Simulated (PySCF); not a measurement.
## Working out the ionisation energy of At

At [Xe] 4f14 5d10 6s2 6p5 (2P) → At⁺ [Xe] 4f14 5d10 6s2 6p4 (3P). Calculation: PySCF 2.14, in aug-cc-pVDZ-PP with ECP60MDF (5s4p3d, 32 functions); scalar relativity through the core potential. Frozen: 5s2 5p6 5d10. Energies in hartree (1 hartree = 27.21139 eV):

```
            part   At (lower)  At⁺ (upper)
             UHF  -261.354314  -261.022562
CCSD correlation    -0.082082    -0.062152
             (T)    -0.001210    -0.000673
```

Q: What does Hartree-Fock give?

A: (-261.022562) − (-261.354314) = 0.331752 hartree = 9.027 eV.

Q: What do CCSD and CCSD(T) give?

A: The CCSD correlation energies differ by 0.019930 hartree = 0.542 eV and the triples by 0.000537 hartree = 0.015 eV, so CCSD gives 9.569 eV and CCSD(T) 9.584 eV.

Reference: 9.318 eV (measured; NIST Atomic Spectra Database, ionization energies), between the lowest levels; spin-orbit coupling is absent from the calculation.

A double-zeta basis recovers only part of the correlation energy.

What remains against the reference includes basis incompleteness, the frozen core and higher excitations.

Timing: of two of the runs behind this (PySCF), the shorter needed 0.18 s of wall time and the longer 0.23 s, on one thread of Intel Xeon Platinum 8375C. The hosts were shared, so the times are rough. Work shared with other runs, such as the integrals, isn't counted.
